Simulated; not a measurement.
Reactions of C2H4F2, SMILES `FCCF`.

Computed with an electronic-structure code on PBE0-D4/def2-TZVP structures; ΔE is electronic, products minus reactants. CCSD(T)/CBS adds triple-zeta CCSD(T) − MP2 to the extrapolated MP2 energy (def2 sets, frozen cores). This one scheme is used for every species. DFT in def2-TZVPP. Open shells (•) are unrestricted, without spin–orbit coupling. def2 core potentials past Kr. For I outer-core shells are correlated without core-valence functions, which leaves a few kJ/mol of doubt a bond. Scalar relativity is left out up to krypton. Each species was taken in one conformer, which may not be the lowest. Close contacts that the SMILES don't draw, and that count in the energies: Al···F 2.00 Å in `FC[S][AlH2]`.

| reaction | PBE0-D4 (kcal/mol) | CCSD(T)/CBS(def2) (kcal/mol) |
| --- | --- | --- |
| `FCCF` → difluoromethane + `[CH2]` (triplet) | 97.6 | 98.5 |
| `FCCF` + HI → `FCCI` + H–F | -9.2 | -12.8 |
| `FCCF` → fluoromethane + `[CH]F` | 96.5 | 90.5 |
| `FCCF` + `OCF` → `FCCOCF` + H–F | -2.0 | -3.7 |
| `FCCF` + `[NH2][ZnH]` → `FC[NH][ZnH]` + fluoromethane | 1.4 | 2.1 |
| `FCCF` + `C[SiH2]N` → `C[SiH2]NCF` + fluoromethane | 2.0 | 2.5 |
| `FCCF` + `CC(O)F` → `CC(F)OCCF` + H–F | -0.9 | -3.0 |
| `FCCF` → 2 `[CH2]F`• | 95.1 | 99.0 |
| `FCCF` + H₂ → `CCF` + H–F | -25.6 | -27.1 |
| `FCCF` + `[AlH2][SH]` → `FC[S][AlH2]` + fluoromethane | 6.3 | 4.8 |

Largest T1 diagnostic: 0.018, for `[CH]F`.

Wall-clock times of runs on species here (2 to 15 atoms): PBE0-D4/def2-TZVPP single point (21 runs), 0.05 to 10 s each on 2 to 4 threads, plus one NVIDIA H100 GPU for one of the runs; PBE0-D4/def2-TZVP vibrational analysis (18 runs), 0.15 s to 3.9 min each on 2 to 4 threads. They ran on various AMD EPYC, Arm Neoverse and Intel Xeon processors (where recorded). Some hosts and some GPUs were shared, and the program was a development build.
